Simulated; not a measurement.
Results of a calculation; reference values are marked as such.
Species: Re. Configuration: [Kr] 4d10 4f14 5s2 5p5 5d5 6s2 6p1 (not the ground configuration).

Level of theory: scalar-relativistic Kohn-Sham, PBE, spin-polarised, spherical densities, finite nucleus; open shells are filled with parallel spins first (spin-orbit coupling, left out, can overturn this in heavy ions); Fermi nuclear charge, rms radius 5.3698 fm (a radial shooting solver on a logarithmic mesh with Libxc functionals).

Energy parts (Ry):
total: -33375.8130
kinetic: 36868.5529
electron-nucleus: -82574.4025
Hartree: 12990.5546
exchange-correlation: -660.5180

Orbitals (lengths in bohr, moments of r in powers of bohr; r(max) is where P^2 peaks):
orbital,occ.,eigenvalue (Ry),<1/r>,<r^4>,r(max)
1s up,1,-5265.711,88.72,5.459e-07,0.01124
1s down,1,-5265.703,88.72,5.459e-07,0.01124
2s up,1,-913.4411,20.76,0.00008169,0.06453
2s down,1,-913.4162,20.76,0.00008169,0.06453
2p up,3,-797.4137,18.75,0.00006453,0.05303
2p down,3,-797.3902,18.75,0.00006452,0.05303
3s up,1,-211.8436,7.691,0.002992,0.1820
3s down,1,-211.8325,7.691,0.002992,0.1820
3p up,3,-177.6140,7.086,0.003231,0.1803
3p down,3,-177.6011,7.086,0.003230,0.1803
3d up,5,-138.7564,6.690,0.002494,0.1469
3d down,5,-138.7368,6.690,0.002493,0.1469
4s up,1,-44.59607,3.274,0.06962,0.4126
4s down,1,-44.56746,3.273,0.06957,0.4127
4p up,3,-33.36486,2.971,0.09287,0.4330
4p down,3,-33.33702,2.971,0.09266,0.4331
4d up,5,-19.25896,2.647,0.1351,0.4432
4d down,5,-19.22518,2.649,0.1340,0.4433
4f up,7,-3.60646,2.161,0.4002,0.4170
4f down,7,-3.54371,2.175,0.3721,0.4166
5s up,1,-6.79183,1.296,2.095,0.9380
5s down,1,-6.54030,1.310,2.036,0.9317
5p up,3,-3.96776,1.098,3.975,1.059
5p down,2,-3.66777,1.110,3.933,1.049
5d up,5,-0.78900,0.7492,23.59,1.375
5d down,0,-0.48750,0.7224,34.11,1.378
6s up,1,-0.63614,0.4537,126.4,2.410
6s down,1,-0.46816,0.4215,173.4,2.518
6p up,1,-0.20617,0.3171,609.1,3.218
6p down,0,-0.11143,0.2788,1069,3.521

The highest occupied level is 6p up at -2.805 eV. The configuration is held as typed, so some empty levels lie below it. Summed over all electrons, <r^2> = 77.66 bohr^2, which gives a Langevin (diamagnetic) susceptibility term of -61.5 x 10^-6 cm^3/mol.

Time and hardware: the calculation behind this took 0.32 s on one thread (processor not recorded).
